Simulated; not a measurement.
Values are calculated unless marked as measured or tabulated.
Pu19+, configuration [Xe] 4f14 5d7. Level of theory: scalar-relativistic Kohn-Sham, BLYP, spin-polarised, spherical densities, finite nucleus; open shells are filled with parallel spins first (spin-orbit coupling, left out, can overturn this in heavy ions); Fermi nuclear charge, rms radius 5.8948 fm (a radial shooting solver on a logarithmic mesh with Libxc functionals).

Unscreened Slater integrals over Kohn-Sham orbitals (eV). They are taken over the spin-up orbitals.

| integral | value |
|---|---|
| F0(5d,5d) | 31.679 |
| F2(5d,5d) | 16.925 |
| F4(5d,5d) | 11.673 |
| F0(5d,5p) | 33.284 |
| F2(5d,5p) | 17.647 |
| G1(5d,5p) | 22.139 |
| G3(5d,5p) | 14.094 |
| F0(5d,5s) | 34.605 |
| G2(5d,5s) | 15.863 |
| F0(5p,5p) | 35.266 |
| F2(5p,5p) | 19.087 |
| F0(5p,5s) | 36.949 |
| G1(5p,5s) | 24.549 |
| F0(5s,5s) | 39.032 |

Derived for the open shells (J is the average intra-shell exchange parameter used in DFT+U). 5d: Racah B = F2/49 - 5 F4/441 = 0.2131 eV, C = 35 F4/441 = 0.9265 eV, C/B = 4.35, F4/F2 = 0.690, J = (F2 + F4)/14 = 2.043 eV.

Timing: the calculation behind this needed 0.3 s of wall time on one thread (processor not recorded).
